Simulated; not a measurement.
Results of a calculation; reference values are marked as such.
Neutral radium, configuration [Rn] 7s2. Code: a radial shooting solver on a logarithmic mesh with Libxc functionals. Model: non-relativistic Kohn-Sham, PBE, spin-unpolarised, spherical densities, point nucleus; relativity is left out, which matters for an element this heavy.

Radial electron density D(r) = 4 pi r^2 rho(r):

```
   r/bohr * D(r) (the largest magnitude, 162, reaches the edge; | marks zero)
  0.00344 |             *
 0.004037 |                *
 0.004738 |                   *
 0.005604 |                        *
 0.006577 |                            *
  0.00778 |                                *
  0.00913 |                                   *
  0.01071 |                                     *
  0.01267 |                                      *
  0.01487 |                                     *
  0.01759 |                                    *
  0.02065 |                                   *
  0.02423 |                                   *
  0.02866 |                                      *
  0.03363 |                                          *
  0.03979 |                                                *
  0.04669 |                                                     *
  0.05523 |                                                      *
  0.06481 |                                                   *
  0.07606 |                                               *
  0.08998 |                                              *
   0.1056 |                                                *
   0.1249 |                                                   *
   0.1466 |                                                   *
    0.172 |                                            *
   0.2035 |                                   *
   0.2388 |                                *
   0.2825 |                                   *
   0.3315 |                                     *
   0.3921 |                                *
   0.4601 |                      *
     0.54 |              *
   0.6388 |           *
   0.7496 |          *
   0.8867 |         *
    1.041 |      *
    1.221 |   *
    1.445 |  *
    1.695 | *
    2.005 | *
    2.353 |*
    2.762 |*
    3.267 *
    3.834 *
    4.535 *
    5.322 *
    6.295 *
    7.387 *
    8.669 *
    10.26 *
    12.03 *
    14.24 *
```

D(r) has 4 maxima, at r = 0.0129, 0.0531, 0.133, 0.324 bohr, and minima at 0.0220, 0.0885, 0.237 bohr, inside which lie 1.91, 11.43, 30.80 electrons.

The run behind this took 0.13 s of wall time on one thread (processor not recorded).
